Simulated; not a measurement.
Consider the formal exchange of groups at a Mo–O bond: `[NH]=[Mo](=[NH])([OH])[Cl]` + CH₄ → `[CH3][Mo](=[NH])(=[NH])[Cl]` + H₂O.

Isolated molecules relaxed with PBE0-D4/def2-TZVP; ΔE leaves out vibrations. CCSD(T)/CBS adds triple-zeta CCSD(T) − MP2 to the extrapolated MP2 energy (def2 sets, frozen cores). This one scheme is used for every species. DFT in def2-TZVPP. B3LYP here is the variant with VWN-RPA as its local correlation; programs differ in this. HSE06 is defined as in plane-wave codes. Elements past krypton have def2 core potentials. For Mo outer-core shells are correlated without core-valence functions, which leaves a few kJ/mol of doubt a bond. One conformer a species, not always the lowest.

```json
{"level": "LDA (SPW92)", "ΔE (kJ/mol)": "105.3", "difference from CCSD(T)/CBS": "16.4"}
{"level": "PBE-D4", "ΔE (kJ/mol)": "104.0", "difference from CCSD(T)/CBS": "15.1"}
{"level": "BLYP-D4", "ΔE (kJ/mol)": "110.4", "difference from CCSD(T)/CBS": "21.5"}
{"level": "r2SCAN-D4", "ΔE (kJ/mol)": "109.4", "difference from CCSD(T)/CBS": "20.5"}
{"level": "B97M-V", "ΔE (kJ/mol)": "113.2", "difference from CCSD(T)/CBS": "24.3"}
{"level": "PBE0-D4", "ΔE (kJ/mol)": "97.6", "difference from CCSD(T)/CBS": "8.7"}
{"level": "B3LYP-D4", "ΔE (kJ/mol)": "105.3", "difference from CCSD(T)/CBS": "16.4"}
{"level": "r2SCANh-D4", "ΔE (kJ/mol)": "106.0", "difference from CCSD(T)/CBS": "17.1"}
{"level": "r2SCAN0-D4", "ΔE (kJ/mol)": "101.3", "difference from CCSD(T)/CBS": "12.4"}
{"level": "HSE06-D4", "ΔE (kJ/mol)": "97.5", "difference from CCSD(T)/CBS": "8.6"}
{"level": "CAM-B3LYP-D4", "ΔE (kJ/mol)": "108.0", "difference from CCSD(T)/CBS": "19.1"}
{"level": "ωB97X-V", "ΔE (kJ/mol)": "104.3", "difference from CCSD(T)/CBS": "15.4"}
{"level": "ωB97M-V", "ΔE (kJ/mol)": "99.4", "difference from CCSD(T)/CBS": "10.5"}
{"level": "B2PLYP", "ΔE (kJ/mol)": "104.8", "difference from CCSD(T)/CBS": "15.9"}
{"level": "PBE-QIDH", "ΔE (kJ/mol)": "94.9", "difference from CCSD(T)/CBS": "6.0"}
{"level": "PBE", "ΔE (kJ/mol)": "106.6", "difference from CCSD(T)/CBS": "17.7"}
{"level": "revPBE", "ΔE (kJ/mol)": "106.9", "difference from CCSD(T)/CBS": "18.0"}
{"level": "BLYP", "ΔE (kJ/mol)": "115.1", "difference from CCSD(T)/CBS": "26.2"}
{"level": "r2SCAN", "ΔE (kJ/mol)": "110.3", "difference from CCSD(T)/CBS": "21.4"}
{"level": "PBE0", "ΔE (kJ/mol)": "100.1", "difference from CCSD(T)/CBS": "11.2"}
{"level": "r2SCANh", "ΔE (kJ/mol)": "106.9", "difference from CCSD(T)/CBS": "18.0"}
{"level": "r2SCAN0", "ΔE (kJ/mol)": "102.4", "difference from CCSD(T)/CBS": "13.5"}
{"level": "HSE06", "ΔE (kJ/mol)": "99.8", "difference from CCSD(T)/CBS": "10.9"}
{"level": "BHLYP", "ΔE (kJ/mol)": "104.9", "difference from CCSD(T)/CBS": "16.0"}
{"level": "CAM-B3LYP", "ΔE (kJ/mol)": "110.6", "difference from CCSD(T)/CBS": "21.7"}
{"level": "LC-ωPBE", "ΔE (kJ/mol)": "105.8", "difference from CCSD(T)/CBS": "16.9"}
{"level": "RPA@PBE/def2-TZVPP", "ΔE (kJ/mol)": "93.8", "difference from CCSD(T)/CBS": "4.9"}
{"level": "HF/def2-SVP", "ΔE (kJ/mol)": "109.1", "difference from CCSD(T)/CBS": "20.2"}
{"level": "MP2/def2-SVP", "ΔE (kJ/mol)": "105.8", "difference from CCSD(T)/CBS": "16.9"}
{"level": "CCSD/def2-SVP", "ΔE (kJ/mol)": "102.5", "difference from CCSD(T)/CBS": "13.6"}
{"level": "CCSD(T)/def2-SVP", "ΔE (kJ/mol)": "106.0", "difference from CCSD(T)/CBS": "17.1"}
{"level": "HF/def2-TZVPP", "ΔE (kJ/mol)": "102.8", "difference from CCSD(T)/CBS": "13.9"}
{"level": "MP2/def2-TZVPP", "ΔE (kJ/mol)": "90.3", "difference from CCSD(T)/CBS": "1.4"}
{"level": "SCS-MP2/def2-TZVPP", "ΔE (kJ/mol)": "93.7", "difference from CCSD(T)/CBS": "4.8"}
{"level": "CCSD/def2-TZVPP", "ΔE (kJ/mol)": "89.9", "difference from CCSD(T)/CBS": "1.0"}
{"level": "CCSD(T)/def2-TZVPP", "ΔE (kJ/mol)": "91.8", "difference from CCSD(T)/CBS": "2.9"}
{"level": "HF/def2-QZVPP", "ΔE (kJ/mol)": "102.4", "difference from CCSD(T)/CBS": "13.5"}
{"level": "MP2/def2-QZVPP", "ΔE (kJ/mol)": "88.5", "difference from CCSD(T)/CBS": "-0.4"}
{"level": "MP2/CBS(def2)", "ΔE (kJ/mol)": "87.4", "difference from CCSD(T)/CBS": "-1.5"}
{"level": "CCSD/CBS(def2)", "ΔE (kJ/mol)": "87.0", "difference from CCSD(T)/CBS": "-1.9"}
{"level": "CCSD(T)/CBS", "ΔE (kJ/mol)": "88.9", "difference from CCSD(T)/CBS": "0"}
```

Largest T1 diagnostic among the species: 0.021, so the coupled-cluster value is less sure than usual.

Leaving LDA and LC-ωPBE aside and taking each functional with its dispersion term where it has one, the values spread over 18.3 kJ/mol, from PBE-QIDH to B97M-V. From r2SCAN to r2SCAN0 (25 % exact exchange), in def2-TZVPP and without D4, ΔE moves by −7.9 kJ/mol. At CCSD(T), def2-SVP lies +17.1 kJ/mol from the extrapolated value and def2-TZVPP +2.9 kJ/mol.

CCSD(T)/CBS has its own doubt, a few kJ/mol and more with outer-core shells, so smaller differences from it don't rank the levels.

Wall-clock times of runs on species here (3 to 10 atoms): BLYP-D4/def2-TZVPP single point (4 runs), 0.2 to 1.9 s each on 2 to 4 threads; CAM-B3LYP-D4/def2-TZVPP single point (4 runs), 0.25 to 3.2 s each on 2 to 4 threads; LC-wPBE/def2-TZVPP single point, 1.8 s on 4 threads; B97M-V/def2-TZVPP single point (4 runs), 0.55 to 8 s each on 2 to 4 threads; PBE0-D4/def2-TZVP relaxation (4 runs), 0.8 to 24 s each on 2 to 4 threads; PBE0-D4/def2-TZVP vibrational analysis (4 runs), 0.8 to 93 s each on 2 to 4 threads. They ran on Arm Neoverse V2 or Intel Xeon 6975P-C (where recorded). Some hosts were shared, so the times are rough. The program was a development build.
